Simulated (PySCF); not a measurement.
# Which functional comes closest?

Molecule: SMILES O=[N+]([O-])C1CCCC1, C5H9NO2.

Geometry:
```tsv
atom	x (Å)	y (Å)	z (Å)
O1	1.679	0.979	-1.360
N2	1.989	0.313	-0.397
O3	3.106	-0.066	-0.140
C4	0.889	-0.133	0.532
C5	0.080	-1.234	-0.171
C6	-1.083	-0.494	-0.824
C7	-1.455	0.542	0.234
C8	-0.107	1.005	0.811
H9	1.430	-0.496	1.413
H10	-0.295	-1.918	0.607
H11	0.694	-1.834	-0.859
H12	-0.736	0.006	-1.741
H13	-1.914	-1.162	-1.094
H14	-2.047	1.377	-0.167
H15	-2.061	0.066	1.022
H16	-0.159	1.223	1.887
H17	0.241	1.916	0.306
```

Geometry PBE0-D3(BJ)/def2-SVP throughout; GIAO in PySCF, gas phase, one conformer, non-relativistic; equivalent atoms averaged; basis pcSseg-1.

Reference values (measured; solution, not stated per compound (mostly CDCl3 or CCl4); Pretsch, Buehlmann, Badertscher, Structure Determination of Organic Compounds, 4th ed. (2009)): δ(C4) = 87.0 ppm, δ(C5/C8) = 32.6 ppm, δ(C6/C7) = 24.8 ppm. Computed shifts are taken against TMS, calculated as an isolated molecule at each level.

How do the functionals BLYP, BP86, KT3, PBE0, WP04, wB97X-D perform against the reference? Times are CPU seconds on 1 thread of an Arm Neoverse V1, shared host; the GGAs took longer than the global hybrids here, which isn't the general rule, and the cause wasn't traced.

Results:


```csv
functional,kind,C4,C5/C8,C6/C7,mean abs. error C,core-s
BLYP,GGA,91.3,39.0,30.8,5.6,37
BP86,GGA,89.9,38.3,29.9,4.6,37
KT3,GGA,85.1,36.8,29.6,3.6,37
PBE0,global hybrid,88.0,35.9,28.2,2.6,22
WP04,global hybrid,92.8,38.5,30.7,5.9,22
wB97X-D,range-separated hybrid,88.6,35.5,27.9,2.5,29
```

For $^{13}$C the closest is wB97X-D (2.5 ppm, with PBE0 practically level) and the furthest WP04 (5.9 ppm). One molecule is a small sample, and vibrational and solvent effects are absent from the calculation.
